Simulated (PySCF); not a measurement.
B(CF3)(H)(OH) (CH2BF3O), SMILES OBC(F)(F)F. Atoms are numbered in the order given.

```xyz
8

B      0.7630    -1.0364     0.0000
C      0.0462     0.4074     0.0000
F      0.3708     1.1312    -1.0876
F      0.3708     1.1312     1.0876
F     -1.3106     0.2794     0.0000
H      1.9600    -1.1294     0.0000
O      0.0020    -2.1342     0.0000
H     -0.9483    -1.9349     0.0000
```
Charge 0, spin multiplicity 1.

Geometry optimised at B3LYP-D3(BJ)/def2-SVP. One conformer was computed; it need not be the lowest.

The numbers are results of PySCF with CAM-B3LYP/def2-TZVP, not measurements.

ESP charges are fitted to the potential on shells at 1.4 to 2.0 van der Waals radii. Atomic charges (e):

| atom | IAO | Löwdin | ESP fit | meta-Löwdin |
|---|---|---|---|---|
| B1 | 0.28 | -0.49 | 0.37 | 0.22 |
| C2 | 0.68 | -0.62 | 0.30 | 0.68 |
| F3 | -0.28 | 0.20 | -0.16 | -0.27 |
| F4 | -0.28 | 0.20 | -0.16 | -0.27 |
| F5 | -0.30 | 0.17 | -0.17 | -0.30 |
| H6 | 0.02 | 0.07 | -0.06 | 0.02 |
| O7 | -0.49 | 0.24 | -0.53 | -0.45 |
| H8 | 0.38 | 0.22 | 0.41 | 0.36 |

Computed Mayer and Wiberg (Löwdin basis) orders of the bonds:
| bond | Mayer | Wiberg |
|---|---|---|
| B1–C2 | 0.97 | 1.06 |
| C2–F3 | 1.10 | 1.74 |
| C2–F4 | 1.10 | 1.74 |
| C2–F5 | 1.06 | 1.68 |
| B1–H6 | 0.99 | 0.89 |
| B1–O7 | 1.47 | 2.14 |
| O7–H8 | 0.85 | 0.91 |
